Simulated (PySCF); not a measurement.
Finite-field polarisability of Sn(2+) (tin, charge +2)

[Kr] 4d10 5s2, closed-shell 1S. All numbers are calculated (PySCF 2.14, a scalar-relativistic core potential, in aug-cc-pVTZ-PP with one added diffuse shell each of d, f type with ECP28MDF (6s5p5d3f, 67 functions)). Frozen: 4s2 4p6 4d10. Energy changes in a uniform field (μhartree):

| axis | F (au) | HF | MP2 | CCSD | CCSD(T) |
| --- | --- | --- | --- | --- | --- |
| x | 0.0034 | -102.563 | -99.990 | -98.294 | -98.294 |
| x | 0.0068 | -410.277 | -399.992 | -393.214 | -393.214 |

Question: Derive α along x at CCSD(T) from the two fields.

Answer: With ΔE = −αF²/2 − γF⁴/24, α = −(16 ΔE(F) − ΔE(2F))/(6F²) = 17.01 bohr³.

Question: And the mean polarisability at each level?

Answer: HF 17.74, MP2 17.30, CCSD 17.01, CCSD(T) 17.01 bohr³.
